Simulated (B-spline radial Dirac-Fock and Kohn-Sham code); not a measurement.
Scattering functions of Pu⁴⁸⁺

System: Pu⁴⁸⁺, [Kr] 4d10.

The run's input, task.json:

```json
{"items": [{
  "Z": 94,
  "q": 48,
  "cfg": [[1, 0, 2], [2, 0, 2], [2, 1, 6], [3, 0, 2], [3, 1, 6], [3, 2, 10], [4, 0, 2], [4, 1, 6], [4, 2, 10]],
  "A": 244,
  "rrms": 5.8948,
  "do": ["scatter"],
  "s": [0.0, 0.05, 0.1, 0.15, 0.2, 0.25, 0.3, 0.35, 0.4, 0.45, 0.5, 0.6, 0.7, 0.8, 0.9, 1.0, 1.1, 1.2, 1.4, 1.6, 1.8, 2.0, 2.5, 3.0, 3.5, 4.0, 5.0, 6.0],
  "pz": [0, 0.1, 0.2, 0.3, 0.4, 0.5, 0.6, 0.8, 1.0, 1.2, 1.4, 1.6, 1.8, 2.0, 2.5, 3.0, 4.0, 5.0, 7.0, 10.0, 15.0, 20.0, 30.0, 40.0, 60.0, 100.0],
  "hv_scatter": [1000, 2000, 8047.8, 17479.3, 20000, 200000, 500000, 1000000]
}]}
```

Command: `python xray_run.py task.json out`

Level of theory: Dirac-Fock orbitals of the configuration average with a finite nucleus; an atomic code on a B-spline grid. f₀ is the Fourier transform of the spherical electron density, S the Waller-Hartree incoherent function, and s = sin θ/λ.

| s (Å⁻¹) | f₀ | S |
| --- | --- | --- |
| 0 | 46.000 | 0.000 |
| 0.05 | 45.957 | 0.035 |
| 0.1 | 45.827 | 0.141 |
| 0.15 | 45.613 | 0.314 |
| 0.2 | 45.316 | 0.554 |
| 0.25 | 44.938 | 0.857 |
| 0.3 | 44.483 | 1.218 |
| 0.35 | 43.954 | 1.632 |
| 0.4 | 43.357 | 2.095 |
| 0.45 | 42.695 | 2.601 |
| 0.5 | 41.975 | 3.143 |
| 0.6 | 40.382 | 4.315 |
| 0.7 | 38.625 | 5.566 |
| 0.8 | 36.756 | 6.857 |
| 0.9 | 34.824 | 8.156 |
| 1 | 32.876 | 9.440 |
| 1.1 | 30.953 | 10.694 |
| 1.2 | 29.091 | 11.912 |
| 1.4 | 25.661 | 14.231 |
| 1.6 | 22.729 | 16.407 |
| 1.8 | 20.335 | 18.453 |
| 2 | 18.435 | 20.370 |
| 2.5 | 15.229 | 24.511 |
| 3 | 13.061 | 27.684 |
| 3.5 | 11.142 | 30.100 |
| 4 | 9.364 | 32.035 |
| 5 | 6.693 | 35.053 |
| 6 | 5.294 | 37.323 |

f₀ starts at the number of electrons, 46, and has fallen to half at s ≈ 1.58 Å⁻¹. The sum of ⟨r²⟩ over the electrons is 2.349 bohr².

Values without a named source are computed, but for edge energies of neutral atoms, which are taken from tables.
